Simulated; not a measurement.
Ds I, configuration [Rn] 5f14 6d9 7s1 (a chosen configuration; the ground configuration is not known). Calculated with a radial shooting solver on a logarithmic mesh with Libxc functionals: Dirac Kohn-Sham, exchange-only LDA, spin-unpolarised, spherical densities, finite nucleus; open shells are shared between the two j in proportion to 2j + 1; Fermi nuclear charge, rms radius 6.05 fm (estimated from 0.836 A^(1/3) + 0.57 fm).

Normalised radial functions P(r) = r R(r) (large component), r in bohr:

r           6p1/2
0.0026     0.0818
0.004373   0.1235
0.007356   0.1817
0.01237    0.2406
0.02081    0.2326
0.03501    0.0363
0.05888   -0.2943
0.09904   -0.1650
0.1666     0.4499
0.2802    -0.1719
0.4713    -0.4759
0.7928     1.0032
1.333      0.8351
2.243      0.1329
3.773      0.0036
6.397      0.0000
10.76      0.0000
18.1       0.0000

6p1/2: eigenvalue -80.973 eV, 4 radial nodes at r = 0.0371, 0.113, 0.260, 0.561 bohr, <r> = 1.05 bohr, 90 % of the charge inside 1.50 bohr.

Run time: the run behind this needed 5.3 s on one thread (processor not recorded).
